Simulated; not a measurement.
A geometry optimisation was started from the structure below. [BH3N]+ (intended: bonds B1–N2, B1–H3, N2–H4, N2–H5), positions of B1 and N2 exchanged.

```xyz
5

B     -0.5034     0.0597     0.0071
N      0.7812    -0.0956    -0.0181
H      1.9229    -0.2306    -0.0341
H     -0.9969     0.9537     0.1175
H     -1.2038    -0.6872    -0.0724
```
Charge +1, spin multiplicity 1.

**Question.** Describe the outcome of relaxing it with frozen-core CCSD(T)/def2-TZVP, restricted.

**Answer.** After 17 energy evaluations the energy has fallen by 119.4 kcal/mol and it is the intended molecule with like atoms exchanged. Against the start: No longer counted as bonds: B1–H4 (1.03 → 2.06 Å). Newly counted as bonds: N2–H4 (2.07 → 1.02 Å). The end point (C2v): minimum.

Final geometry:
```xyz
5

B     -0.6316    -0.4547    -0.0650
N      0.4360     0.3137     0.0448
H      1.3915    -0.0438    -0.0209
H      0.3849     1.3224     0.2036
H     -1.5808    -1.1376    -0.1626
```

On the way H4 migrates from B to N, turning H2B–NH+ into HB–NH2+. Bonds are judged by distance (1.2 times the sum of covalent radii, 1.32 for bridging hydrogen, 1.5 where pieces are held stiffly; atoms across a flat four-ring of two O, N, S or halogen bridges, and doubly bridged s-block atoms, are not joined).
